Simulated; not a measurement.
Reactions of CH7BOSSi (`CSBO[SiH3]`).

Gas-phase electronic energies from the program, PBE0-D4/def2-TZVP geometries. CCSD(T)/CBS is the MP2 limit (def2-TZVPP, def2-QZVPP) plus CCSD(T) − MP2 in def2-TZVPP, frozen cores. This one scheme is used for every species. DFT in def2-TZVPP. B3LYP here is the variant with VWN-RPA as its local correlation; programs differ in this. Elements past krypton have def2 core potentials. For As, Br, Se, Sn, Te outer-core shells are correlated without core-valence functions, which leaves a few kJ/mol of doubt a bond. Scalar relativity is left out up to krypton. One conformer a species, not always the lowest.

```json
{"reaction": "`CSBO[SiH3]` + `OCF` → `FCO[SiH3]` + `CSBO`", "CCSD(T)/CBS(def2) (kJ/mol)": "8"}
{"reaction": "`CSBO[SiH3]` + `O[SiH](O)Br` → `O[SiH](Br)O[SiH3]` + `CSBO`", "CCSD(T)/CBS(def2) (kJ/mol)": "-16"}
{"reaction": "`CSBO[SiH3]` + H₂ → `BO[SiH3]` + CH₃SH", "CCSD(T)/CBS(def2) (kJ/mol)": "?"}
{"reaction": "`CSBO[SiH3]` + `ClB[SeH]` → `C[Se]BCl` + `[SiH3]OBS`", "CCSD(T)/CBS(def2) (kJ/mol)": "?"}
{"reaction": "`CSBO[SiH3]` + `C=C(Cl)CC` → `CCBSC` + `C=C(Cl)O[SiH3]`", "CCSD(T)/CBS(def2) (kJ/mol)": "162"}
{"reaction": "`CSBO[SiH3]` + `[SiH3][AsH2]` → `CSB[SiH3]` + `[SiH3]O[AsH2]`", "CCSD(T)/CBS(def2) (kJ/mol)": "182"}
{"reaction": "`CSBO[SiH3]` + `[OH][Sn]([F])([F])[F]` → `[F][Sn]([F])([F])[O][SiH3]` + `CSBO`", "CCSD(T)/CBS(def2) (kJ/mol)": "?"}
{"reaction": "`CSBO[SiH3]` + `N[SiH2][TeH]` → `CSB[TeH]` + `N[SiH2]O[SiH3]`", "CCSD(T)/CBS(def2) (kJ/mol)": "-6"}
{"reaction": "`CSBO[SiH3]` + `NCS` → `CSCN` + `[SiH3]OBS`", "CCSD(T)/CBS(def2) (kJ/mol)": "-16"}
```

Fill in the missing values. (Estimate.)

Computed: `CSBO[SiH3]` + H₂ → `BO[SiH3]` + CH₃SH: +64.1 kJ/mol; `CSBO[SiH3]` + `ClB[SeH]` → `C[Se]BCl` + `[SiH3]OBS`: -7.2 kJ/mol; `CSBO[SiH3]` + `[OH][Sn]([F])([F])[F]` → `[F][Sn]([F])([F])[O][SiH3]` + `CSBO`: -9.6 kJ/mol.

Largest T1 diagnostic: 0.015, for `[OH][Sn]([F])([F])[F]`.

Wall-clock times of runs on species here (2 to 14 atoms): PBE0-D4/def2-TZVPP single point (25 runs), 0.05 to 4.5 s each; MP2/def2-QZVPP single point (23 runs), 4.2 to 35 s each; PBE0-D4/def2-TZVP relaxation (25 runs), 0.15 s to 4.5 min each; PBE0-D4/def2-TZVP vibrational analysis (23 runs), 0.15 s to 3.2 min each. They ran on 2 to 8 threads of various AMD EPYC, Arm Neoverse and Intel Xeon processors (where recorded). Some hosts were shared with other jobs. The program was a development build.
